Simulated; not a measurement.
`CB(F)I` + H₂ → `CBI` + H–F at 500 K and 1 bar (hydrogenolysis of a B–F bond).

Gas-phase electronic energies from the program, PBE0-D4/def2-TZVP geometries. CCSD(T)/CBS is the MP2 limit (def2-TZVPP, def2-QZVPP) plus CCSD(T) − MP2 in def2-TZVPP, frozen cores. This one scheme is used for every species. Elements past krypton have def2 core potentials. For I outer-core shells are correlated without core-valence functions, which leaves a few kJ/mol of doubt a bond.

```tsv
species	CCSD(T)/CBS energy (Eh)	H − E (kJ/mol)	S (J/(mol·K))
`CB(F)I`	-461.98270	148.3	376.6
H₂	-1.17544	41.0	145.5
`CBI`	-362.71826	158.8	347.7
H–F	-100.39570	39.4	188.7
```

H − E and S are ideal-gas, rigid-rotor, harmonic terms from PBE0-D4/def2-TZVP, for one conformer and one mirror image of each species. For small species the MP2-based limit differs from directly extrapolated CCSD(T) by up to some mEh (0.8 for H₂); such offsets cancel only in part. 1 Eh = 2625.50 kJ/mol, R = 8.31446 J/(mol·K).

Q: By hand: ΔE, ΔH, ΔS and ΔG.

A: ΔE = (-362.71826) + (-100.39570) − (-461.98270) − (-1.17544) = 0.04418 Eh = 116.0 kJ/mol. Δ(H − E) = 158.8 + 39.4 − 148.3 − 41.0 = 8.9, so ΔH = 124.9 kJ/mol. ΔS = 347.7 + 188.7 − 376.6 − 145.5 = 14.3 J/(mol·K). ΔG = 124.9 − 500 × (14.3)/1000 = 117.8 kJ/mol.

Q: By hand: the equilibrium constant, and the temperature at which ΔG would vanish if ΔH and ΔS stayed fixed.

A: log₁₀ K = −ΔG/(RT ln 10) = -12.3. ΔG = 0 at ΔH/ΔS = 8734 K, far beyond where these terms or the molecules hold.

The number of gas molecules stays the same, so ΔS is small and ΔH decides. A doubt of 5 kJ/mol in ΔE shifts log₁₀ K by 0.5 here. Other conformers and mirror images would add mixing entropy, several J/(mol·K) or more a flexible species. Modes under 60 cm⁻¹, often nearly free rotors, make the harmonic entropy too high. These are equilibria of isolated gas molecules and say nothing of rates. Largest T1 diagnostic: 0.011 (customary marks: 0.02 for closed shells, 0.045 for open ones).

Wall-clock times of runs on species here (2 to 7 atoms): CCSD(T)/def2-QZVPP single point (3 runs), 0.15 to 12 s each on 2 threads, plus one NVIDIA H100 GPU for one of the runs; CCSD(T)/def2-TZVPP single point (4 runs), 0.1 to 30 s each on 2 threads, plus one NVIDIA H100 GPU for one of the runs; PBE0-D4/def2-TZVP relaxation (4 runs), 0.15 s to 2.2 min each on 2 threads; PBE0-D4/def2-TZVP vibrational analysis (4 runs), 0.15 s to 2.4 min each on 2 threads. The processor wasn't recorded. Some GPUs were shared with other jobs. The program was a development build.
